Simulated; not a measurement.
Program: an electronic-structure code. Geometries: PBE0-D4/def2-TZVP. ΔE: electronic, gas phase. CCSD(T)/CBS adds triple-zeta CCSD(T) − MP2 to the extrapolated MP2 energy (def2 sets, frozen cores). This one scheme is used for every species. DFT in def2-TZVPP. Each species was taken in one conformer, which may not be the lowest.

`[NH2][Al]([Cl])[CH2][SiH3]` + CH₃OH → `C[O][Al]([NH2])[Cl]` + `C[SiH3]`  (ligand exchange at the Al–C bond)

```tsv
species	PBE0-D4 energy (Eh)
`[NH2][Al]([Cl])[CH2][SiH3]`	-1088.89474
CH₃OH	-115.64111
`C[O][Al]([NH2])[Cl]`	-873.52254
`C[SiH3]`	-331.05468
```

**Question.** Work out ΔE.

**Answer.** ΔE = (-873.52254) + (-331.05468) − (-1088.89474) − (-115.64111) = -0.04137 Eh = -108.6 kJ/mol. CCSD(T)/CBS gives -115.0 kJ/mol.

Largest T1 diagnostic among the species: 0.010.

In def2-TZVPP, CCSD(T) changes the Hartree–Fock value by +17.8 kJ/mol (the triples alone add +3.0 kJ/mol) and MP2 changes it by +16.2 kJ/mol. The D4 term adds +3.9 kJ/mol with B3LYP and +2.4 kJ/mol with PBE0; it sums over pairs of atoms, weighted by their polarisabilities, and B3LYP, whose exchange is more repulsive, gets the larger term.

B3LYP here is the variant with VWN-RPA as its local correlation; programs differ in this.

Wall-clock times of runs on species here (6 to 12 atoms): PBE0-D4/def2-TZVPP single point (4 runs), 0.7 to 4.8 s each; CCSD(T)/def2-TZVPP single point (4 runs), 3.9 s to 4.2 min each. They ran on 2 to 4 threads of Arm Neoverse V1 or Arm Neoverse V2 (where recorded). Some hosts were shared, so the times are rough. The program was a development build.
